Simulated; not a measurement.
A set of 12 reactions (substitution), with CCSD(T)/CBS values in kJ/mol:

| reaction | ΔE |
| --- | --- |
| `C[Si@H](F)[C@@H](F)Cl` + `OB[SiH3]` → `COB[SiH3]` + `F[SiH2]C(F)Cl` | 104.9 |
| `[CH3][Ge]([CH3])([Cl])[SeH]` + `[OH][Ga]([OH])[OH]` → `C[O][Ga]([OH])[OH]` + `[CH3][GeH]([Cl])[SeH]` | 108.7 |
| `C=C(C)C#CC` + `OC1NCS1` → `CN1CSC1O` + `C#CC(=C)C` | 12.1 |
| `[CH3][Ga]([SiH3])[SH]` + `C[SiH](O)O` → `CO[SiH](C)O` + `[SiH3][GaH][SH]` | 96.6 |
| `CBSCN` + `FCS` → `NCSCF` + `CBS` | 8.1 |
| `C=C[SiH2][AlH2]` + H₂S → `C=CS` + `[AlH2][SiH3]` | 37.1 |
| `C[CH2][Ge][OH]` + `CNCO` → `CNCOC` + `[CH3][Ge][OH]` | 30.1 |
| `C/C=N/C(=O)O` + CH₃OH → `COC(=O)O` + `CC=N` | -22.8 |
| `CC1=C(C)B1` + `B[SiH2]O` → `B[SiH2]OC` + `CC1=CB1` | 71.5 |
| `BC(C)(C)O` + HCl → `BC(C)(C)Cl` + H₂O | -34.2 |
| `CC(C)(C)[O][Ge][Cl]` + HI → `CI` + `CC(C)[O][Ge][Cl]` | 18.5 |
| `C=C(C)CC` + `[BH2][GaH][OH]` → `[BH2][GaH][O]CC` + `C=CC` | 54.6 |

Program: an electronic-structure code. Geometries: PBE0-D4/def2-TZVP. ΔE: electronic, gas phase. CCSD(T)/CBS adds triple-zeta CCSD(T) − MP2 to the extrapolated MP2 energy (def2 sets, frozen cores). This one scheme is used for every species. DFT in def2-TZVPP. B3LYP here is the variant with VWN-RPA as its local correlation; programs differ in this. Elements past krypton have def2 core potentials. For Ga, Ge, I, Se outer-core shells are correlated without core-valence functions, which leaves a few kJ/mol of doubt a bond. Scalar relativity is left out up to krypton. One conformer a species, not always the lowest. Close contacts that the SMILES don't draw, and that count in the energies: O···B 1.66 Å in `BC(C)(C)O`; Cl···B 2.09 Å in `BC(C)(C)Cl`.

(1) Give the mean, mean absolute and largest difference (level minus CCSD(T)/CBS, kJ/mol) for: B3LYP-D4, ωB97X-V, ωB97M-V, PBE, PBE0, MP2/def2-TZVPP, SCS-MP2/def2-TZVPP, CCSD/def2-TZVPP, CCSD(T)/def2-TZVPP, HF/def2-QZVPP, MP2/def2-QZVPP, SCS-MP2/def2-QZVPP, MP2/CBS(def2), CCSD/CBS(def2). (Best estimate.)

The largest T1 diagnostic in the set is 0.016, for `C/C=N/C(=O)O` (customary mark 0.02).

CCSD(T)/CBS is a level of theory with its own doubt, and the functionals carry their triple-zeta basis error, so these figures describe this set and don't rank the functionals.

Answers

(1) The calculation gave: 
| level | mean | mean absolute | largest |
| --- | --- | --- | --- |
| B3LYP-D4 | -3.9 | 5.7 | -11.6 |
| ωB97X-V | -2.9 | 5.7 | 12.2 |
| ωB97M-V | -1.0 | 3.5 | 8.1 |
| PBE | -2.1 | 6.6 | -11.7 |
| PBE0 | -1.1 | 4.7 | 11.3 |
| MP2/def2-TZVPP | 2.7 | 3.1 | 8.6 |
| SCS-MP2/def2-TZVPP | -1.1 | 1.9 | -4.9 |
| CCSD/def2-TZVPP | -1.0 | 3.3 | 9.3 |
| CCSD(T)/def2-TZVPP | -0.5 | 2.7 | 7.3 |
| HF/def2-QZVPP | -9.0 | 10.9 | -23.1 |
| MP2/def2-QZVPP | 2.9 | 3.7 | 9.1 |
| SCS-MP2/def2-QZVPP | -0.7 | 1.1 | -3.4 |
| MP2/CBS(def2) | 3.2 | 4.6 | 10.1 |
| CCSD/CBS(def2) | -0.4 | 1.2 | 2.0 |

Wall times of runs on species here (2 to 16 atoms): PBE0-D4/def2-TZVPP single point (48 runs), 0.2 to 19 s each on 2 to 4 threads, plus one NVIDIA H100 GPU for 5 of the runs; B97M-V/def2-TZVPP single point (36 runs), 0.55 to 34 s each on 2 to 4 threads, plus one NVIDIA H100 GPU for one of the runs; MP2/def2-QZVPP single point (38 runs), 3.8 to 40 s each on 2 to 4 threads, plus one NVIDIA H100 GPU for 7 of the runs; PBE0-D4/def2-TZVP vibrational analysis (35 runs), 0.8 s to 4.1 min each on 2 to 4 threads, plus one NVIDIA H100 GPU for one of the runs. They ran on various AMD EPYC, Arm Neoverse and Intel Xeon processors (where recorded). Some hosts and some GPUs were shared with other jobs. The program was a development build.
